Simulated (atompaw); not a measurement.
# Building the PAW (atompaw) potential for Sb (PBEsol, non-relativistic).

| Property | Result |
| --- | --- |
| Element | Sb (Z = 51) |
| Generator | atompaw 4.2.0.5 |
| Type | PAW |
| Functional | PBEsol |
| Relativity | non-relativistic |
| Frozen core | [Kr] |
| Valence charge | 15 |
| Reference configuration | 4d10 5s2 5p2.5 (charge +0.5) |
| Partial waves | 5s (bound): rc 1.85 bohr; 5s channel at 1.55 Ry: rc 2.55 bohr; 5p (bound): rc 2.55 bohr; 5p channel at 4.55 Ry: rc 2.55 bohr; 4d (bound): rc 2.55 bohr; 4d channel at -0.6 Ry: rc 1.15 bohr |
| Local potential | troulliermartins scheme with l = 3 at -0.5 Ry, radius 2.05 bohr |
| Core correction | smooth core density matched at 2.30 bohr |
| Augmentation charge | besselshape compensation charge, radius 2.55 bohr; PAW radius 2.55 bohr; waves and projectors: custom polynom2 7 10 vanderbiltortho |

All-electron outer shells of the reference configuration (PBEsol, non-relativistic, ld1.x):

| shell | level (eV) | outermost node (bohr) | outermost maximum (bohr) |
| --- | --- | --- | --- |
| 4p | -103.31 | 0.40 | 0.77 |
| 4d | -39.23 | 0.38 | 0.84 |
| 5s | -15.65 | 0.98 | 1.95 |
| 5p | -8.35 | 1.06 | 2.32 |

**Question.** Is a potential produced?

**Answer.** No. atompaw 4.2.0.5 stopped with "atompaw: The overlap operator has at least one negative eigenvalue!": the overlap operator built from these waves and projectors is not positive definite.

Run time: the atompaw run behind this lasted 0.28 s of wall time on one thread (processor not recorded).
